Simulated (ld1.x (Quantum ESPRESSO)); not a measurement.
**LDA (PZ) PAW dataset for Tc, scalar-relativistic all-electron reference.**

The input file (ld1.x (Quantum ESPRESSO) 7.5):

```
&input
   title='Tc', zed=43., rel=1, dft='PZ', iswitch=3,
   config='[Kr] 4d6 5s1 5p0',
   nld=3, rlderiv=2.40, eminld=-5.0, emaxld=5.0, deld=0.02
 /
 &inputp
   pseudotype=3, lpaw=.true., tm=.true., lloc=-1, rcloc=2.20,
   nlcc=.true., new_core_ps=.true., rcore=1.60,
   which_augfun='BESSEL', rmatch_augfun=1.15,
   file_pseudopw='Tc.UPF', file_wfcaegen='ae.wfc', file_wfcncgen='nc.wfc', file_beta='beta', file_chi='chi', file_wfcusgen='us.wfc'
 /
6
5S  1  0   1.00   0.00  2.00  2.20  0.0
5S  1  0   0.00   0.10  2.00  2.20  0.0
4P  2  1   6.00   0.00  1.55  1.75  0.0
5P  3  1   0.00   0.00  1.55  1.75  0.0
4D  3  2   6.00   0.00  1.85  1.95  0.0
4D  3  2   0.00   0.05  1.85  1.95  0.0
 &test
   configts(1)='4p6 4d6 5s1 5p0'
 /
```

Command:

```bash
ld1.x < Tc.in > Tc.out
```

The program printed (shortened: banner, matrices, multipoles, cross overlaps and the repeated all-electron block are left out):

```
[... start of the log left out ...]

       Zero norm: self consistency problem; state:  3 (l=  0, j=0.0)

       Warning: n=2, l=1 expected 0 nodes, found 1
       Setting wfc to zero for this iteration
       (This warning will only be printed once per wavefunction)

       Zero norm: self consistency problem; state:  3 (l=  0, j=0.0)
       Zero norm: self consistency problem; state:  3 (l=  0, j=0.0)
       Zero norm: self consistency problem; state:  3 (l=  0, j=0.0)
       Zero norm: self consistency problem; state:  3 (l=  0, j=0.0)
       Zero norm: self consistency problem; state:  3 (l=  0, j=0.0)
       Zero norm: self consistency problem; state:  3 (l=  0, j=0.0)
       Zero norm: self consistency problem; state:  3 (l=  0, j=0.0)
       Zero norm: self consistency problem; state:  3 (l=  0, j=0.0)
       Zero norm: self consistency problem; state:  3 (l=  0, j=0.0)
       Zero norm: self consistency problem; state:  3 (l=  0, j=0.0)
       Zero norm: self consistency problem; state:  3 (l=  0, j=0.0)
       Zero norm: self consistency problem; state:  3 (l=  0, j=0.0)
       Zero norm: self consistency problem; state:  3 (l=  0, j=0.0)
       Zero norm: self consistency problem; state:  3 (l=  0, j=0.0)
       Zero norm: self consistency problem; state:  3 (l=  0, j=0.0)
       Zero norm: self consistency problem; state:  3 (l=  0, j=0.0)
       Zero norm: self consistency problem; state:  3 (l=  0, j=0.0)
       Zero norm: self consistency problem; state:  3 (l=  0, j=0.0)
       Zero norm: self consistency problem; state:  3 (l=  0, j=0.0)
       Zero norm: self consistency problem; state:  3 (l=  0, j=0.0)
       Zero norm: self consistency problem; state:  3 (l=  0, j=0.0)
       Zero norm: self consistency problem; state:  3 (l=  0, j=0.0)

 %%%%%%%%%%%%%%%%%%%%%%%%%%%%%%%%%%%%%%%%%%%%%%%%%%%%%%%%%%%%%%%%%%%%%%%%%%%%%%
     Error in routine run_pseudo (1):
     Errors in PS-KS equation
 %%%%%%%%%%%%%%%%%%%%%%%%%%%%%%%%%%%%%%%%%%%%%%%%%%%%%%%%%%%%%%%%%%%%%%%%%%%%%%

     stopping ...
```

The run stopped because the pseudo-atom solver did not find the valence states with the expected number of nodes, which is the usual sign of a ghost state.

The run took about 0.68 s on one core of a shared server CPU.
